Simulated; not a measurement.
Input (HF/def2-TZVP):

Input:
```yaml
crystal:
  periodic: [false, false, false]
  atoms:
    - {symbol: Mo, position_ang: [-0.03686456, -0.00514405, 0.01619184]}
    - {symbol: H, position_ang: [1.18116099, -0.36294647, 1.14928913]}
    - {symbol: H, position_ang: [0.18282356, 1.60147941, -0.49957601]}
    - {symbol: H, position_ang: [0.18432684, -1.02248283, -1.32977044]}
basis:
  gaussian:
    orbitals: def2-TZVP
hamiltonian:
  xc: {name: HF}
magnetization: {spin_polarized: true, initial_magnetization: 3}
relax: {f_tol: 0.003, max_steps: 100}
```

End of the output:

```
relax step   2: F+E_penalty+E_count = -1883.32140800 eV  Δ(F+E_penalty+E_count) = -2.585e-2 eV  max|allowed force component| = 1.986e-1 eV/Å  Δτ_max = 0.0669 Å  (38 SCF iters, accepted)
these checks for a lower state are left out or cut short: starts, cluster_reference, orbital_swaps, neighbouring_geometries, increment
integrals: 0.01 GiB planned
559 factors; integrals over basis functions are off by at most 2.2e-4 eV
mean field: 0.10 GiB planned
mean field -1883.32490295 eV, -69.2109136198 hartree, gradient 1.4e-5 eV, S^2 3.894959; 0 other end points of the search recorded, 0 dependent functions left out
the calculation of the forces begins
reference -1883.32490295 eV, -69.2109136198 hartree; 10, 7 occupied and 48, 51 virtual orbitals, 559 factors
relax step   3: F+E_penalty+E_count = -1883.32490295 eV  Δ(F+E_penalty+E_count) = -3.495e-3 eV  max|allowed force component| = 4.772e-2 eV/Å  Δτ_max = 0.0358 Å  (38 SCF iters, accepted)
these checks for a lower state are left out or cut short: starts, cluster_reference, orbital_swaps, neighbouring_geometries, increment
integrals: 0.01 GiB planned
559 factors; integrals over basis functions are off by at most 2.2e-4 eV
mean field: 0.10 GiB planned
mean field -1883.32532770 eV, -69.2109292291 hartree, gradient 3.3e-5 eV, S^2 3.895309; 0 other end points of the search recorded, 0 dependent functions left out
the calculation of the forces begins
reference -1883.32532770 eV, -69.2109292291 hartree; 10, 7 occupied and 48, 51 virtual orbitals, 559 factors
relax step   4: F+E_penalty+E_count = -1883.32532770 eV  Δ(F+E_penalty+E_count) = -4.248e-4 eV  max|allowed force component| = 2.777e-3 eV/Å  Δτ_max = 0.0132 Å  (34 SCF iters, accepted)
integrals: 0.01 GiB planned
559 factors; integrals over basis functions are off by at most 2.2e-4 eV
mean field: 0.10 GiB planned
mean field evaluation 64: about -1883.3253 eV, gradient 2.5e-5 eV
mean field -1883.32532770 eV, -69.2109292291 hartree, gradient 3.3e-5 eV, S^2 3.895309; 4 other end points of the search recorded, 0 dependent functions left out
the calculation of the forces begins
reference -1883.32532770 eV, -69.2109292291 hartree; 10, 7 occupied and 48, 51 virtual orbitals, 559 factors
Total energy: -1883.32532770 eV, -69.2109292291 hartree
Atom 0 at     0.010919     0.001524    -0.004796 Å, force    -0.002777    -0.000388     0.001220 eV/Å
Atom 1 at     1.191595    -0.382410     1.210826 Å, force     0.000703     0.000275    -0.000867 eV/Å
Atom 2 at     0.153685     1.659882    -0.503397 Å, force     0.001037    -0.000382    -0.000315 eV/Å
Atom 3 at     0.155248    -1.068089    -1.366499 Å, force     0.001037     0.000495    -0.000038 eV/Å
Dipole moment:    -0.555988    -0.077582     0.244204 e Å
```

The spin state was set by rule; other spins were not relaxed.

The determinant is spin-contaminated: <S^2> is 3.90 against 3.75 for a pure state.
